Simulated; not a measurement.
The numbers below are computed, except where a source is named.
Species: Og I. Configuration: [Rn] 5f14 6d10 7s2 7p5.75 6f0.25 (fractional occupations, a model configuration). Level of theory: Dirac Kohn-Sham, LDA (Slater exchange, VWN5 correlation), spin-unpolarised, spherical densities, finite nucleus; open shells fill j = l - 1/2 first; Fermi nuclear charge, rms radius 6.14 fm (estimated from 0.836 A^(1/3) + 0.57 fm) (a radial shooting solver on a logarithmic mesh with Libxc functionals).

Unscreened Slater integrals over Kohn-Sham orbitals (cm^-1). Large and small components are both included. Empty in this configuration: 6f7/2.

integral,value
"F0(6f5/2,6f5/2)",5086.4
"F2(6f5/2,6f5/2)",3323.1
"F4(6f5/2,6f5/2)",2399.5
"F0(6f5/2,7p3/2)",5865.4
"F2(6f5/2,7p3/2)",49.216
"G2(6f5/2,7p3/2)",0.026591
"G4(6f5/2,7p3/2)",0.016680
"F0(6f5/2,7p1/2)",5865.4
"G2(6f5/2,7p1/2)",0.0063232
"F0(6f5/2,7s1/2)",5865.4
"G3(6f5/2,7s1/2)",0.0028919
"F0(6f5/2,6f7/2)",5086.4
"F2(6f5/2,6f7/2)",3323.1
"F4(6f5/2,6f7/2)",2399.5
"G2(6f5/2,6f7/2)",3323.1
"G4(6f5/2,6f7/2)",2399.5
"G6(6f5/2,6f7/2)",1851.7
"F0(7p3/2,7p3/2)",68070
"F2(7p3/2,7p3/2)",36814
"F0(7p3/2,7p1/2)",77563
"G2(7p3/2,7p1/2)",32155
"F0(7p3/2,7s1/2)",80368
"G1(7p3/2,7s1/2)",31599
"F0(7p3/2,6f7/2)",5865.4
"F2(7p3/2,6f7/2)",49.216
"G2(7p3/2,6f7/2)",0.026308
"G4(7p3/2,6f7/2)",0.016511
"F0(7p1/2,7p1/2)",95130
"F0(7p1/2,7s1/2)",101380
"G1(7p1/2,7s1/2)",68892
"F0(7p1/2,6f7/2)",5865.4
"G4(7p1/2,6f7/2)",0.0038615
"F0(7s1/2,7s1/2)",109400
"F0(7s1/2,6f7/2)",5865.4
"G3(7s1/2,6f7/2)",0.0027343
"F0(6f7/2,6f7/2)",5086.4
"F2(6f7/2,6f7/2)",3323.1
"F4(6f7/2,6f7/2)",2399.5
"F6(6f7/2,6f7/2)",1851.7

Cost: the calculation behind this took 0.28 s of wall time on one thread (processor not recorded).
